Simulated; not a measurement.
Reactions of H5NOSiSn, SMILES `[NH2][Sn][O][SiH3]`.

Program: an electronic-structure code. Geometries: PBE0-D4/def2-TZVP. ΔE: electronic, gas phase. CCSD(T)/CBS is the MP2 limit (def2-TZVPP, def2-QZVPP) plus CCSD(T) − MP2 in def2-TZVPP, frozen cores. This one scheme is used for every species. DFT in def2-TZVPP. Elements past krypton have def2 core potentials. For Br, Ge, Sb, Sn outer-core shells are correlated without core-valence functions, which leaves a few kJ/mol of doubt a bond. Scalar relativity is left out up to krypton. Each species was taken in one conformer, which may not be the lowest.

```json
{"reaction": "`[NH2][Sn][O][SiH3]` + `[SiH3]N[SiH3]` → `[NH2][Sn][N]([SiH3])[SiH3]` + `O[SiH3]`", "HF/CBS(def2) (eV)": "0.58", "MP2/CBS(def2) (eV)": "0.26", "CCSD/CBS(def2) (eV)": "0.35", "ωB97M-V (eV)": "0.36", "CCSD(T)/CBS(def2) (eV)": "0.30"}
{"reaction": "`[NH2][Sn][O][SiH3]` + `O[SiH](Cl)Cl` → `[SiH3]O[SiH](Cl)Cl` + `[NH2][Sn][OH]`", "HF/CBS(def2) (eV)": "0.05", "MP2/CBS(def2) (eV)": "0.07", "CCSD/CBS(def2) (eV)": "0.06", "ωB97M-V (eV)": "0.07", "CCSD(T)/CBS(def2) (eV)": "0.07"}
{"reaction": "`[NH2][Sn][O][SiH3]` + `BC(B)[SiH3]` → `BC([SiH3])B[SiH3]` + `[NH2][Sn][OH]`", "HF/CBS(def2) (eV)": "1.70", "MP2/CBS(def2) (eV)": "1.37", "CCSD/CBS(def2) (eV)": "1.35", "ωB97M-V (eV)": "1.30", "CCSD(T)/CBS(def2) (eV)": "1.30"}
{"reaction": "`[NH2][Sn][O][SiH3]` + `[NH2][Ge][Cl]` → `[SiH3][O][Sn][Cl]` + `[NH2][Ge][NH2]`", "HF/CBS(def2) (eV)": "-0.30", "MP2/CBS(def2) (eV)": "-0.26", "CCSD/CBS(def2) (eV)": "-0.25", "ωB97M-V (eV)": "-0.21", "CCSD(T)/CBS(def2) (eV)": "-0.23"}
{"reaction": "`[NH2][Sn][O][SiH3]` + `C[SiH](N)S` → `C[SiH](S)N[SiH3]` + `[NH2][Sn][OH]`", "HF/CBS(def2) (eV)": "0.70", "MP2/CBS(def2) (eV)": "0.54", "CCSD/CBS(def2) (eV)": "0.57", "ωB97M-V (eV)": "0.53", "CCSD(T)/CBS(def2) (eV)": "0.55"}
{"reaction": "`[NH2][Sn][O][SiH3]` + `C=C(F)S` → `C=C(F)S[SiH3]` + `[NH2][Sn][OH]`", "HF/CBS(def2) (eV)": "0.75", "MP2/CBS(def2) (eV)": "0.50", "CCSD/CBS(def2) (eV)": "0.56", "ωB97M-V (eV)": "0.51", "CCSD(T)/CBS(def2) (eV)": "0.53"}
{"reaction": "`[NH2][Sn][O][SiH3]` + `N[SiH](F)Br` → `F[SiH](Br)N[SiH3]` + `[NH2][Sn][OH]`", "HF/CBS(def2) (eV)": "0.71", "MP2/CBS(def2) (eV)": "0.59", "CCSD/CBS(def2) (eV)": "0.60", "ωB97M-V (eV)": "0.58", "CCSD(T)/CBS(def2) (eV)": "0.58"}
{"reaction": "`[NH2][Sn][O][SiH3]` + `[NH2][SbH][OH]` → `[OH][SbH][NH][SiH3]` + `[NH2][Sn][OH]`", "HF/CBS(def2) (eV)": "0.65", "MP2/CBS(def2) (eV)": "0.48", "CCSD/CBS(def2) (eV)": "0.52", "ωB97M-V (eV)": "0.50", "CCSD(T)/CBS(def2) (eV)": "0.50"}
```

Largest T1 diagnostic: 0.017, for `[NH2][Sn][OH]`.

Wall-clock times of runs on species here (5 to 15 atoms): PBE0-D4/def2-TZVPP single point (20 runs), 0.95 to 8.5 s each on 2 to 4 threads, plus one NVIDIA H100 GPU for one of the runs; wB97M-V/def2-TZVPP single point (20 runs), 3.3 to 20 s each on 2 to 4 threads, plus one NVIDIA H100 GPU for one of the runs; PBE0-D4/def2-TZVP relaxation (20 runs), 6 to 82 s each on 2 to 4 threads, plus one NVIDIA H100 GPU for one of the runs; PBE0-D4/def2-TZVP vibrational analysis (13 runs), 22 s to 2.8 min each on 2 to 4 threads. They ran on various AMD EPYC, Arm Neoverse and Intel Xeon processors (where recorded). Some hosts and some GPUs were shared with other jobs. The program was a development build.
